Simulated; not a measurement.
Consider the ligand exchange at the Si–N bond: `C=CCN[SiH3]` + `OBCl` → `[SiH3]OBCl` + `C=CCN`.

Gas-phase electronic energies from the program, PBE0-D4/def2-TZVP geometries. CCSD(T)/CBS adds triple-zeta CCSD(T) − MP2 to the extrapolated MP2 energy (def2 sets, frozen cores). This one scheme is used for every species. Functionals use def2-TZVPP. B3LYP here is the variant with VWN-RPA as its local correlation; programs differ in this. One conformer a species, not always the lowest.

```csv
level,ΔE (kcal/mol),difference from CCSD(T)/CBS
LDA (SPW92),-4.5,3.5
BLYP-D4,-7.0,1.0
B3LYP-D4,-7.5,0.5
r2SCAN0-D4,-7.3,0.7
CAM-B3LYP-D4,-7.7,0.3
PBE-QIDH,-7.1,0.9
BLYP,-7.6,0.4
CAM-B3LYP,-8.0,0.0
MP2/def2-SVP,-5.5,2.5
CCSD/def2-SVP,-6.3,1.7
CCSD(T)/def2-SVP,-5.9,2.1
HF/def2-TZVPP,-10.4,-2.4
SCS-MP2/def2-TZVPP,-8.3,-0.3
CCSD/def2-TZVPP,-8.2,-0.2
SCS-MP2/def2-QZVPP,-8.5,-0.5
MP2/CBS(def2),-7.7,0.3
CCSD(T)/CBS,-8.0,0
```

Largest T1 diagnostic among the species: 0.012.

From BLYP to BHLYP (50 % exact exchange), in def2-TZVPP and without D4, ΔE moves by −1.2 kcal/mol. Leaving LDA and LC-ωPBE aside and taking each functional with its dispersion term where it has one, the values, not all of them listed here, spread over 3.4 kcal/mol, from BHLYP-D4 to revPBE-D4. LDA lies +1.3 kcal/mol from PBE without D4. In def2-TZVPP, CCSD(T) changes the Hartree–Fock value by +2.6 kcal/mol (the triples alone add +0.4 kcal/mol) and MP2 changes it by +2.9 kcal/mol.

CCSD(T)/CBS has its own doubt, a few kJ/mol and more with outer-core shells, so smaller differences from it don't rank the levels.

Wall-clock times of runs on species here (5 to 14 atoms): BLYP-D4/def2-TZVPP single point (4 runs), 0.75 to 3.1 s each on 2 to 4 threads; CCSD(T)/def2-QZVPP single point (2 runs), 11 s to 4.8 min each on 2 threads, plus one NVIDIA H100 GPU for one of the runs. The processor wasn't recorded. Some GPUs were shared, so the times are rough. The program was a development build.
